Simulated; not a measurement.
C2H3AlN, SMILES `[C-]#[N+][Al-][CH3]` (lower singlet) (charge -1, multiplicity 1). This singlet lies 1.21 eV below the relaxed triplet at the level frozen-core CCSD(T)/aug-cc-pVTZ // PBE0-D3(BJ)/def2-TZVPD.

Cartesian coordinates (Å):
SMILES: [C-]#[N+][Al-][CH3]
```xyz
7

C      2.7480    -0.0260     0.9525
N      1.8189    -0.3219     0.3071
Al     0.4123    -0.9561    -0.8941
C     -1.0419     0.1567    -0.0100
H     -1.1280    -0.1050     1.0550
H     -0.7826     1.2249    -0.0504
H     -2.0267     0.0274    -0.4732
```
Charge -1, spin multiplicity 1.

The restricted HF start is unstable towards unrestricted orbitals.

Q: Give the natural occupations of the active orbitals, the CASSCF energy and the corrected energy for frozen-core fic-MRCISD+Q@CASSCF(2e,2o)/aug-cc-pVTZ // PBE0-D3(BJ)/def2-TZVPD run with an electronic-structure code.

A: 
```json
{
  "natural_occupations": "1.95, 0.05",
  "CASSCF energy": "-373.9510 Ha",
  "corrected_energy": "-374.5506 Ha",
  "weight_of_the_reference": "0.858"
}
```
